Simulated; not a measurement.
Coupled-cluster run, `S[SiH2]BCCl`.

```yaml
crystal:
  periodic: [false, false, false]
  atoms:
    - {symbol: S, position_ang: [-2.159540, 0.943851, 0.610375]}
    - {symbol: Si, position_ang: [-1.116507, -0.102363, -0.958809]}
    - {symbol: B, position_ang: [0.762295, -0.578578, -0.429089]}
    - {symbol: C, position_ang: [1.195922, -0.477283, 1.063148]}
    - {symbol: Cl, position_ang: [1.699606, 1.153689, 0.398995]}
    - {symbol: H, position_ang: [-1.290484, 1.968419, 0.653159]}
    - {symbol: H, position_ang: [-1.185779, 0.674551, -2.227190]}
    - {symbol: H, position_ang: [-1.930173, -1.337774, -1.139438]}
    - {symbol: H, position_ang: [1.539749, -1.038413, -1.212054]}
    - {symbol: H, position_ang: [2.092288, -0.973700, 1.422700]}
    - {symbol: H, position_ang: [0.458120, -0.289300, 1.838604]}
basis:
  gaussian: {orbitals: def2-TZVPP}
correlation: {method: ccsd_t}
```

```sh
$ dft run in.yaml --threads 4 --pin off --events-out ev --progress --plain --max-ram 10444MiB
```

The program prints (abridged):

```
Functional definition: HF
1570 factors; integrals over basis functions are off by at most 9.7e-4 eV
mean field evaluation 1: about -32979.4826 eV, gradient 2.4e1 eV
mean field evaluation 2: about -32979.8142 eV, gradient 2.4e1 eV
mean field evaluation 4: about -32982.0534 eV, gradient 3.8e0 eV
mean field evaluation 8: about -32982.1052 eV, gradient 2.5e-1 eV
mean field -32982.10560500 eV, -1212.0700249096 hartree, gradient 3.0e-6 eV, S^2 0.000000; 0 other end points of the search recorded, 0 dependent functions left out
17 core orbitals not correlated: weight in the atoms' cores, before any rotation towards them, 1.000 or more for the frozen orbitals, at most 0.000 for the correlated occupied ones
reference -32982.10560500 eV, -1212.0700249096 hartree; 15, 15 occupied and 240, 240 virtual orbitals, 1570 factors
second order -20.97649232 eV of doubles, -0.00000000 eV of singles
cycle   1  -22.17425298 eV  change    -1.2e0 eV  update   1.0e-1
cycle   2  -22.76053926 eV  change   -5.9e-1 eV  update   3.1e-2
cycle   3  -22.86420580 eV  change   -1.0e-1 eV  update   1.5e-2
cycle   4  -22.85549038 eV  change    8.7e-3 eV  update   3.8e-3
cycle   5  -22.85380230 eV  change    1.7e-3 eV  update   1.5e-3
cycle   6  -22.85368974 eV  change    1.1e-4 eV  update   4.6e-4
cycle   7  -22.85358342 eV  change    1.1e-4 eV  update   1.6e-4
cycle   8  -22.85362132 eV  change   -3.8e-5 eV  update   5.8e-5
cycle   9  -22.85363318 eV  change   -1.2e-5 eV  update   2.3e-5
perturbative correction -1.02069870 eV, -0.0375099852 hartree
Total energy: -33005.97993687 eV, -1212.9473904234 hartree
```

It took 3.3 min on 4 threads of an Arm Neoverse V1 on a shared host, with 6.6 GiB of host memory at the peak.

The correlation energy is -23.874 eV, 4.3 % of it from (T); the T1 diagnostic reads 0.0120.
